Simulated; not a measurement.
Results of a calculation; reference values are marked as such.
All-electron atom: neutral neodymium in [Xe] 4f4 6s1 5f1 (not the ground configuration). Level of theory: scalar-relativistic Kohn-Sham, TASK exchange with Perdew-Wang LDA correlation, spin-polarised, spherical densities, finite nucleus; open shells are filled with parallel spins first (spin-orbit coupling, left out, can overturn this in heavy ions); meta-GGA in the generalised Kohn-Sham scheme; Fermi nuclear charge, rms radius 4.9123 fm (a radial shooting solver on a logarithmic mesh with Libxc functionals).

Unscreened Slater integrals over Kohn-Sham orbitals (hartree). They are taken over the spin-up orbitals.

\begin{tabular}{lr}
integral & value \\ \hline
F0(5f,5f) & 0.041776 \\
F2(5f,5f) & 0.024946 \\
F4(5f,5f) & 0.017220 \\
F6(5f,5f) & 0.012973 \\
F0(5f,4f) & 0.050369 \\
F2(5f,4f) & 0.00028450 \\
F4(5f,4f) & 1.5786e-05 \\
F6(5f,4f) & 6.2107e-06 \\
G0(5f,4f) & 1.3764e-05 \\
G2(5f,4f) & 1.0142e-05 \\
G4(5f,4f) & 6.6932e-06 \\
G6(5f,4f) & 4.8801e-06 \\
F0(5f,6s) & 0.050346 \\
G3(5f,6s) & 0.00012231 \\
F0(5f,5p) & 0.050362 \\
F2(5f,5p) & 0.00059715 \\
G2(5f,5p) & 2.8557e-06 \\
G4(5f,5p) & 2.4461e-06 \\
F0(4f,4f) & 0.89222 \\
F2(4f,4f) & 0.40916 \\
F4(4f,4f) & 0.25392 \\
F6(4f,4f) & 0.18190 \\
F0(4f,6s) & 0.27974 \\
G3(4f,6s) & 0.011763 \\
F0(4f,5p) & 0.61782 \\
F2(4f,5p) & 0.22897 \\
G2(4f,5p) & 0.13552 \\
G4(4f,5p) & 0.10150 \\
F0(6s,6s) & 0.21795 \\
F0(6s,5p) & 0.26944 \\
G1(6s,5p) & 0.018785 \\
F0(5p,5p) & 0.52887 \\
F2(5p,5p) & 0.28381 \\
\end{tabular}

Derived for the open shells (J is the average intra-shell exchange parameter used in DFT+U). 4f: F4/F2 = 0.621, F6/F2 = 0.445, J = (286 F2 + 195 F4 + 250 F6)/6435 = 0.03295 hartree. 5f: F4/F2 = 0.690, F6/F2 = 0.520, J = (286 F2 + 195 F4 + 250 F6)/6435 = 0.002135 hartree.

The calculation behind this took 0.72 s (wall time) on one thread (processor not recorded).
